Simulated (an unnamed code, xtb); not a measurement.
## Ligand exchange: C2H7ClSi2 + C2H6O → C2H8OSi2 + C2H5Cl

Species: C2H7ClSi2 `C=C[SiH2][SiH2]Cl`, singlet; C2H6O (ethanol) `CCO`, singlet; C2H8OSi2 `C=C[SiH2][SiH2]O`, singlet; C2H5Cl `CCCl`, singlet. The partners trade Cl for OH: Si–Cl and C–OH bonds give way to Si–OH and C–Cl.

Shapes, held fixed at every level: PBE0-D4/def2-TZVP. Flexible molecules stand in one conformer, not always the lowest. Programs: unnamed code, xtb 6.7.1. The zero-point and thermal change to 298 K, harmonic and unscaled (PBE0-D4/def2-TZVP), is -2.8 kJ/mol.

```
               level                    kind  ΔH(298 K) (kJ/mol)  less CCSD(T)/CBS estimate
            GFN1-xTB          semi-empirical               -17.1                       -2.2
         HF/def2-SVP            Hartree–Fock               +11.6                      +26.5
    SPW92/def2-TZVPP                     LDA                -9.5                       +5.4
  PBE0-D4/def2-TZVPP           global hybrid                -7.7                       +7.2
  wB97X-V/def2-TZVPP  range-separated hybrid               -10.4                       +4.5
   B2PLYP/def2-TZVPP           double hybrid               -15.2                       -0.3
       CCSD/def2-SVP   coupled cluster or CI                +6.6                      +21.5
  CCSD(T)/def2-TZVPP   coupled cluster or CI               -14.0                       +0.9
CCSD(T)/CBS estimate   coupled cluster or CI               -14.9                        0.0
```

The highest level, CCSD(T)/CBS estimate, gives ΔH(298 K) = -14.9 kJ/mol; the levels span -17.1 to +11.6. They disagree on the sign: 2 of 9 are positive. The column of differences is taken from that level and isn't an error. No measured value is set beside it here. The CBS estimate extrapolates MP2 from def2-TZVPP and def2-QZVPP and adds CCSD(T) − MP2 in the triple-zeta set, cores frozen.

Timing: runs on various AMD EPYC, Arm Neoverse and Intel Xeon processors (where recorded). Among them: PBE0-D4/def2-TZVP vibrational analysis in the unnamed code (4 runs, 8 to 13 atoms), 63 s to 3.5 min each on 2 to 4 threads. Some hosts were shared with other jobs. The unnamed code was a development build.
